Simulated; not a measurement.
Geometry optimisation, UKS LDA/def2-SVP.

The input (input.yaml):

```yaml
crystal:
  periodic: [false, false, false]
  atoms:
    - { symbol: Si, position_ang: [-0.03072, 1.6674, -0.21923] }
    - { symbol: C, position_ang: [0.27623, 0.11534, 0.6298] }
    - { symbol: B, position_ang: [0.17043, -1.18586, -0.04379] }
    - { symbol: S, position_ang: [-0.02856, -2.59327, -0.82896] }
    - { symbol: H, position_ang: [-1.18432, 1.82527, -1.11706] }
    - { symbol: H, position_ang: [1.05646, 2.31084, 0.47187] }
magnetization:
  spin_polarized: true
  initial_magnetization: 1
basis:
  gaussian: { orbitals: def2-SVP }
hamiltonian:
  xc: lda
relax:
  f_tol: 0.02
  max_steps: 50
output:
  orbitals: {}
```

Command:

```bash
$ dft run input.yaml --threads 2 --pin off --max-ram 3072MiB --backend cpu --events-out ev --progress --plain --runs-dir out
```

Problem. Where does it end, and by what steps?

Solution. The forces met the threshold. After 8 steps the energy has fallen by 1.220 eV; C2 moved furthest, 0.86 Å.

```
step  energy less start (eV)  largest force component (eV/Å)  accepted
   0                  0.0000                           3.173       yes
   1                 -0.5990                           1.746       yes
   2                 -0.9134                           1.058       yes
   3                 -0.9711                           0.828       yes
   4                 -1.0577                           0.649       yes
   5                 -1.1736                           0.347       yes
   6                 -1.2044                           0.481       yes
   7                 -1.2196                           0.024       yes
   8                 -1.2199                           0.015       yes
```

```xyz
6
Properties=species:S:1:pos:R:3
Si -0.008 1.685 -0.146
C 0.063 -0.008 -0.191
B 0.115 -1.432 -0.234
S 0.173 -3.077 -0.284
H -1.046 2.462 -0.898
H 0.962 2.509 0.647
```

Time of the run: 8.1 s on 2 threads of Intel(R) Xeon(R) Platinum 8488C (Sapphire Rapids) (shared host), peak memory 0.2 GiB.
